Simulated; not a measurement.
Reactions of `N[Si](O)(F)Cl`.

Calculated with an electronic-structure code (gas phase, PBE0-D4/def2-TZVP geometries, no zero-point term in ΔE). CCSD(T)/CBS adds triple-zeta CCSD(T) − MP2 to the extrapolated MP2 energy (def2 sets, frozen cores). This one scheme is used for every species. For Br, Ga outer-core shells are correlated without core-valence functions, which leaves a few kJ/mol of doubt a bond. Scalar relativity is left out up to krypton. One conformer a species, not always the lowest. Close contacts that the SMILES don't draw, and that count in the energies: Cl···B 2.28 Å in `B[SiH2][SiH2]Cl`.

Question: Order these by ΔE at CCSD(T)/CBS, lowest first. (An estimate is asked.)
A. `N[Si](O)(F)Cl` + `[CH3][Ga]([Br])[Br]` → `C[Si](O)(F)Cl` + `[NH2][Ga]([Br])[Br]`
B. `N[Si](O)(F)Cl` + `OC1=NCC1` → `O[Si](O)(F)Cl` + `NC1=NCC1`
C. `N[Si](O)(F)Cl` + `C=C` → `C=C[Si](N)(O)Cl` + H–F
D. `N[Si](O)(F)Cl` + `CNC1(O)C=N1` → `CN[Si](O)(F)Cl` + `NC1(O)C=N1`
E. `N[Si](O)(F)Cl` + `C=C[Si](O)(O)[SiH3]` → `C=C[Si](N)(O)Cl` + `O[Si](O)(F)[SiH3]`
F. `N[Si](O)(F)Cl` + `B[S][AlH][NH2]` → `BS[Si](N)(O)F` + `[NH2][AlH][Cl]`
G. `N[Si](O)(F)Cl` + `NB1B[SiH2]1` → `N[SiH](O)Cl` + `NB1[SiH2]B1F`
H. `N[Si](O)(F)Cl` + `B[SiH2][SiH2]Cl` → `B[Si](O)(F)Cl` + `N[SiH2][SiH2]Cl`

Answer: B (-0.48 eV), F (-0.17 eV), E (-0.05 eV), D (+0.09 eV), A (+0.18 eV), H (+0.34 eV), G (+1.06 eV), C (+1.51 eV).

Largest T1 diagnostic: 0.016, for `NB1[SiH2]B1F`.

Wall times of runs on species here (2 to 14 atoms): PBE0-D4/def2-TZVP relaxation (24 runs), 0.76 s to 3.1 min each on 2 to 4 threads, plus one NVIDIA H100 GPU for 3 of the runs; PBE0-D4/def2-TZVP vibrational analysis (18 runs), 1.2 s to 3.5 min each on 2 to 4 threads. They ran on various AMD EPYC, Arm Neoverse and Intel Xeon processors (where recorded). Some hosts and some GPUs were shared, so the times are rough. The program was a development build.
